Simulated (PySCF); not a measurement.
This script is equivalent to a calculation on Ra⁷³⁺ (radium, charge +73).

```python
from pyscf import gto, scf, dft, mp, cc
mol = gto.M(atom="Ra 0 0 0", charge=73, spin=3, symmetry="D2h",
            basis=gto.etbs([(0, 17, 25, 2.5), (1, 12, 32, 2.5), (2, 4, 120, 2.7), (3, 4, 180, 2.7)]),
            nucmod="G")
mf = scf.UHF(mol).sfx2c1e()
mf.irrep_nelec = {'Ag': (3, 3), 'B1u': (2, 1), 'B2u': (2, 1), 'B3u': (2, 1)}
mf.kernel()
```

Problem. What total energy does it give?

Solution. -18196.93456 hartree (calculated).

Problem. Which occupied shell lies highest, and where?

Solution. 3p α, at -9474.6 eV.

Problem. What is ⟨S²⟩, and what would a pure spin state give?

Solution. 3.750, against 3.75.

Spin-orbit coupling, which splits the p, d and f shells strongly at this Z, is absent. Spin-orbit coupling is strong in this species (close to jj coupling), so the high-spin LS determinant is a model state, not a physical level.
